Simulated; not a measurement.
Computed with an electronic-structure code on PBE0-D4/def2-TZVP structures; ΔE is electronic, products minus reactants. CCSD(T)/CBS adds triple-zeta CCSD(T) − MP2 to the extrapolated MP2 energy (def2 sets, frozen cores). This one scheme is used for every species. Functionals use def2-TZVPP. For Br outer-core shells are correlated without core-valence functions, which leaves a few kJ/mol of doubt a bond. Scalar relativity is left out up to krypton. Each species was taken in one conformer, which may not be the lowest.

Consider the silylene formation by 1,1-elimination: `Cl[SiH2]CBr` → `CBr` + `[SiH]Cl`.

```tsv
level	ΔE (kcal/mol)
r2SCAN0-D4	50.0
CAM-B3LYP-D4	45.6
r2SCAN	48.4
r2SCAN0	49.3
SCS-MP2/def2-TZVPP	46.5
CCSD(T)/def2-TZVPP	44.6
HF/def2-QZVPP	41.4
HF/CBS(def2)	41.4
```

(1) What does CCSD(T)/CBS give? (Estimate.)

Largest T1 diagnostic among the species: 0.013.

Results:

(1) The calculation gave: +46.3 kcal/mol. The listed levels differ from it by 3.7, -0.7, 2.1, 3.0, 0.2, -1.7, -4.9, -4.9 kcal/mol.

From PBE to PBE0 (25 % exact exchange), in def2-TZVPP and without D4, ΔE moves by +3.4 kcal/mol. Leaving LDA and LC-ωPBE aside and taking each functional with its dispersion term where it has one, the values, not all of them listed here, spread over 9.9 kcal/mol, from BLYP-D4 to r2SCAN0-D4. LDA lies +8.7 kcal/mol from PBE without D4.

CCSD(T)/CBS has its own doubt, a few kJ/mol and more with outer-core shells, so smaller differences from it don't rank the levels.

Wall times of runs on species here (3 to 8 atoms): BLYP-D4/def2-TZVPP single point (3 runs), 1.2 to 2 s each; LC-wPBE/def2-TZVPP single point (2 runs), 2.2 to 2.7 s each; PBE0-D4/def2-TZVP relaxation (3 runs), 5.5 to 28 s each; PBE0-D4/def2-TZVP vibrational analysis (3 runs), 11 s to 2 min each. They ran on 2 to 4 threads of Arm Neoverse V1 (where recorded). Some hosts were shared, and the program was a development build.
